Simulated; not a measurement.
Fe2+, 24 electrons, occupied as [Ar] 3d6 (the NIST ground configuration). All-electron calculation, non-relativistic Kohn-Sham, BLYP, spin-unpolarised, spherical densities, point nucleus. Program: a radial shooting solver on a logarithmic mesh with Libxc functionals.

Normalised radial functions P(r) = r R(r), r in bohr:

| r | 3s | 4s |
|---|---|---|
| 0.001925 | 0.0545 | 0.0172 |
| 0.002894 | 0.0799 | 0.0252 |
| 0.004352 | 0.1156 | 0.0365 |
| 0.006493 | 0.1628 | 0.0513 |
| 0.009764 | 0.2237 | 0.0705 |
| 0.01468 | 0.2926 | 0.0922 |
| 0.02208 | 0.3526 | 0.1111 |
| 0.03321 | 0.3670 | 0.1155 |
| 0.04954 | 0.2803 | 0.0879 |
| 0.0745 | 0.0337 | 0.0096 |
| 0.112 | -0.3469 | -0.1105 |
| 0.1685 | -0.6413 | -0.2007 |
| 0.2533 | -0.4653 | -0.1359 |
| 0.381 | 0.3125 | 0.1190 |
| 0.5684 | 1.0962 | 0.3307 |
| 0.8547 | 1.1417 | 0.1769 |
| 1.285 | 0.5801 | -0.3099 |
| 1.933 | 0.1393 | -0.6841 |
| 2.907 | 0.0125 | -0.6014 |
| 4.336 | 0.0003 | -0.2482 |
| 6.521 | 0.0000 | -0.0374 |
| 9.806 | 0.0000 | -0.0014 |

3s: eigenvalue -110.12 eV, 2 radial nodes at r = 0.0776, 0.331 bohr, <r> = 0.820 bohr, 90 % of the charge inside 1.23 bohr. 4s (empty): eigenvalue -20.227 eV, 3 radial nodes at r = 0.0773, 0.322, 1.01 bohr, <r> = 2.53 bohr, 90 % of the charge inside 3.71 bohr.

Run time: the run behind this needed 0.05 s on one thread (processor not recorded).
